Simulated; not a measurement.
Two isomers of CH5BFNSi: A = `FC1NB[SiH2]1`, B = `BN1[SiH2]C1F`.

Program: an electronic-structure code. Geometries: PBE0-D4/def2-TZVP. ΔE: electronic, gas phase. CCSD(T)/CBS adds triple-zeta CCSD(T) − MP2 to the extrapolated MP2 energy (def2 sets, frozen cores). DFT in def2-TZVPP. Close contacts that the SMILES don't draw, and that count in the energies: Si···N 2.41 Å in `FC1NB[SiH2]1`.

**Question.** Which isomer does CCSD(T)/CBS put lower? Give the gap. (Best estimate.)

**Answer.** Computed: A, by 36.0 kJ/mol.

**Question.** Give E(B) − E(A) in kJ/mol with r2SCAN-D4, PBE0-D4, MP2/def2-TZVPP, ωB97M-V, HF/def2-TZVPP, PBE-D4, CCSD(T)/def2-TZVPP. (An estimate is asked.)

**Answer.** Computed: r2SCAN-D4 30.0, PBE0-D4 40.6, MP2/def2-TZVPP 28.3, ωB97M-V 31.7, HF/def2-TZVPP 21.1, PBE-D4 38.9, CCSD(T)/def2-TZVPP 35.2. None reverses the order clearly.

Largest T1 diagnostic: 0.014.

In def2-TZVPP, CCSD(T) changes the Hartree–Fock value by +14.1 kJ/mol (the triples alone add +1.4 kJ/mol) and MP2 changes it by +7.3 kJ/mol.

Wall times of runs on species here (10 atoms): PBE-D4/def2-TZVPP single point (2 runs), 0.8 to 2.2 s each; CCSD(T)/def2-TZVPP single point (2 runs), 26 to 92 s each. They ran on 4 threads of AMD EPYC 9R45 or Arm Neoverse V1. The hosts were shared, and the program was a development build.
